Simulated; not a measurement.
Reactions of `O=CB(F)[SiH3]`.

Gas-phase electronic energies from the program, PBE0-D4/def2-TZVP geometries. CCSD(T)/CBS is the MP2 limit (def2-TZVPP, def2-QZVPP) plus CCSD(T) − MP2 in def2-TZVPP, frozen cores. This one scheme is used for every species. One conformer a species, not always the lowest.

Order these by ΔE at CCSD(T)/CBS, lowest first. (Best estimate.)
A. `O=CB(F)[SiH3]` → `FC1([SiH3])BO1`
B. `O=CB(F)[SiH3]` + NH₃ → `NB(F)[SiH3]` + `C=O`
C. `O=CB(F)[SiH3]` + CH₄ → `CB(F)C=O` + SiH₄
D. `O=CB(F)[SiH3]` + `OB(S)S` → `O=CBF` + `[SiH3]OB(S)S`
E. `O=CB(F)[SiH3]` + `CO[SiH2]CF` → `CO[SiH2]C[SiH3]` + `O=CB(F)F`
F. `O=CB(F)[SiH3]` → `O=CBF` + `[SiH2]`
G. `O=CB(F)[SiH3]` + `B[SiH2]N` → `B[SiH2]N[SiH3]` + `O=CBF`
H. `O=CB(F)[SiH3]` + `O[SiH2]N[SiH3]` → `[SiH3]N[SiH2]O[SiH3]` + `O=CBF`

E (-3.07 eV), B (-1.48 eV), H (-1.32 eV), D (-1.15 eV), G (-0.79 eV), C (-0.28 eV), A (+1.00 eV), F (+2.22 eV).

Largest T1 diagnostic: 0.016, for `FC1([SiH3])BO1`.

Wall-clock times of runs on species here: PBE0-D4/def2-TZVP vibrational analysis (13 runs), 0.9 s to 3.7 min each. They ran on 2 to 4 threads of various AMD EPYC, Arm Neoverse and Intel Xeon processors (where recorded). Some shared hosts; development build.
